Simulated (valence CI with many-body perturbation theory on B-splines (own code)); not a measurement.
**Sg⁷³⁺: magnetic and hyperfine properties of the levels**

Calculated by relativistic CI+MBPT: five valence electrons over a frozen Dirac-Fock core [Ar] 3d10, a basis of 11 s, 11 p, 10 d, 8 f, 5 g, 2 h functions for each j, with the one-electron correlation potential Σ1 (screened to all orders), the two-electron term Σ2, the three-electron term Σ3, Breit, model QED; selected single and double excitations, second order for the rest, scaled by the run's own slope (own B-spline code, finite nucleus).

No measured spectrum was set against this ion. As an estimate, large intervals hold to a few tenths of a per cent, small ones and those within an open d or f shell to about a per cent. Among the levels kept, up to 2200 cm⁻¹ of a level comes from second order outside the variational space, and about a tenth of that is noise between levels of different J, which matters for small intervals.

A/g_I is the dipole constant over the nuclear g factor μ/I (μ in nuclear magnetons, uniformly magnetised nucleus), B/Q the quadrupole constant per barn. Both hold the static response of the core; the bare values leave it out. Large factors of s and p1/2 electrons are usually good to 5 to 10 %; those of open d and f shells near neutrality can be off by tens of per cent, and small factors of p3/2, d and f electrons come from cancelling terms and can be off by a factor of two or in sign, in half-filled shells by more. B is blank for J = 1/2, where it vanishes, and for nearly pure S terms. Energies count from the lowest level.

Levels are named by their leading jj configuration (3d3/2^4 stands for four electrons in 3d with j = 3/2), which in mixed levels can hold well under half, so a name can repeat and another be missing. Letters in brackets count levels of one name in rising energy.

| Level | E (eV) | g | A/g_I (MHz) | A/g_I bare | B/Q (MHz/b) | B/Q bare |
| --- | --- | --- | --- | --- | --- | --- |
| (4s^2 4p1/2^2 4p3/2) J=3/2 | 0.0 | 1.328 | 239000 | 230000 | 546000 | 534000 |
| (4s^2 4p1/2^2 4d3/2) J=3/2 | 274.6 | 0.782 | 128000 | 129000 | 104000 | 103000 |
| (4s^2 4p1/2^2 4d5/2) J=5/2 | 416.9 | 1.191 | 46600 | 47300 | 81800 | 80200 |
| (4s^2 4p1/2 4p3/2^2) J=3/2 | 675.3 | 1.456 | -820000 | -805000 | 21800 | 21300 |
| (4s^2 4p1/2 4p3/2^2) J=5/2 | 682.8 | 1.178 | 1270000 | 1230000 | -3110 | -3070 |
| (4s^2 4p1/2 4p3/2^2) J=1/2 | 695.2 | 0.647 | 5550000 | 5420000 |  |  |
| (4s^2 4p1/2^2 4f5/2) J=5/2 | 712.6 | 0.853 | 60100 | 62300 | 18100 | 15100 |
| (4s^2 4p1/2^2 4f7/2) J=7/2 | 756.9 | 1.133 | 14700 | 16300 | 7820 | 2660 |
| (4s 4p1/2^2 4p3/2^2) J=5/2 | 870.1 | 1.456 | 2900000 | 2820000 | 61900 | 60600 |
| (4s 4p1/2^2 4p3/2^2) J=1/2 | 895.6 | 2.007 | 1.33e+07 | 1.29e+07 |  |  |
| (4s 4p1/2^2 4p3/2^2) J=3/2 | 897.2 | 1.177 | -2290000 | -2240000 | -40800 | -39900 |
| (4s^2 4p1/2 4p3/2 4d3/2) J=5/2 [a] | 947.5 | 0.958 | 974000 | 952000 | -47900 | -46200 |
| (4s^2 4p1/2 4p3/2 4d3/2) J=3/2 [a] | 949.3 | 0.887 | 930000 | 910000 | -324000 | -317000 |
| (4s^2 4p1/2 4p3/2 4d3/2) J=1/2 [a] | 949.3 | 0.191 | 2390000 | 2340000 |  |  |
| (4s^2 4p1/2 4p3/2 4d3/2) J=7/2 | 956.7 | 1.008 | 949000 | 927000 | 637000 | 625000 |
| (4s^2 4p1/2 4p3/2 4d3/2) J=5/2 [b] | 981.6 | 1.137 | -262000 | -256000 | 588000 | 576000 |
| (4s^2 4p1/2 4p3/2 4d3/2) J=3/2 [b] | 985.9 | 1.185 | -26700 | -27800 | 45400 | 43700 |
| (4s^2 4p1/2 4p3/2 4d3/2) J=1/2 [b] | 987.0 | 1.671 | 2030000 | 1980000 |  |  |
| (4s^2 4p1/2 4p3/2 4d5/2) J=7/2 [a] | 1076.7 | 1.303 | -483000 | -472000 | 592000 | 579000 |
| (4s^2 4p1/2 4p3/2 4d5/2) J=9/2 | 1086.5 | 1.176 | 722000 | 705000 | 622000 | 608000 |
| (4s^2 4p1/2 4p3/2 4d5/2) J=3/2 [a] | 1088.8 | 1.319 | -1020000 | -995000 | -220000 | -216000 |
| (4s^2 4p1/2 4p3/2 4d5/2) J=5/2 [a] | 1092.0 | 1.103 | 1080000 | 1060000 | -397000 | -388000 |
| (4s^2 4p1/2 4p3/2 4d5/2) J=5/2 [b] | 1106.7 | 1.294 | -558000 | -545000 | -14200 | -13700 |
| (4s^2 4p1/2 4p3/2 4d5/2) J=7/2 [b] | 1109.9 | 1.134 | 878000 | 858000 | -50600 | -49100 |
| (4s^2 4p1/2 4p3/2 4d5/2) J=3/2 [b] | 1114.2 | 0.936 | 1760000 | 1720000 | 54600 | 53500 |
| (4s^2 4p1/2 4p3/2 4d5/2) J=1/2 | 1116.1 | 1.217 | -1840000 | -1790000 |  |  |
| (4s 4p1/2^2 4p3/2 4d3/2) J=5/2 [a] | 1141.4 | 1.237 | 2200000 | 2140000 | 186000 | 182000 |
| (4s 4p1/2^2 4p3/2 4d3/2) J=3/2 [a] | 1142.2 | 1.240 | 1030000 | 999000 | 10300 | 9340 |
| (4s 4p1/2^2 4p3/2 4d3/2) J=1/2 [a] | 1143.0 | 2.276 | 7110000 | 6930000 |  |  |
| (4s 4p1/2^2 4p3/2 4d3/2) J=7/2 | 1150.7 | 1.213 | 2110000 | 2060000 | 629000 | 616000 |
| (4s 4p1/2^2 4p3/2 4d3/2) J=3/2 [b] | 1165.9 | 1.005 | 1120000 | 1090000 | -291000 | -285000 |
| (4s 4p1/2^2 4p3/2 4d3/2) J=5/2 [b] | 1173.3 | 0.924 | -1010000 | -989000 | 371000 | 364000 |
| (4s 4p1/2^2 4p3/2 4d3/2) J=1/2 [b] | 1174.7 | 0.541 | 2270000 | 2220000 |  |  |
| (4s^2 4p1/2 4d3/2^2) J=5/2 | 1228.7 | 0.758 | 1150000 | 1130000 | 33600 | 32900 |
| (4s^2 4p1/2 4d3/2^2) J=1/2 | 1259.8 | 0.642 | 5520000 | 5390000 |  |  |
| (4s^2 4p1/2 4d3/2^2) J=3/2 | 1267.2 | 0.805 | -967000 | -940000 | -14800 | -14400 |
| (4s 4p1/2^2 4p3/2 4d5/2) J=9/2 | 1268.2 | 1.329 | 1620000 | 1580000 | 624000 | 610000 |
| (4s 4p1/2^2 4p3/2 4d5/2) J=5/2 [a] | 1284.4 | 1.362 | 2610000 | 2540000 | -316000 | -309000 |
| (4s 4p1/2^2 4p3/2 4d5/2) J=7/2 [a] | 1292.1 | 1.257 | 755000 | 737000 | 336000 | 329000 |
| (4s 4p1/2^2 4p3/2 4d5/2) J=3/2 [a] | 1294.8 | 1.110 | -1670000 | -1620000 | -310000 | -303000 |

Cost: the run behind this needed 5.1 min (wall time) on one thread of Arm Neoverse V1. The host was shared with other jobs.
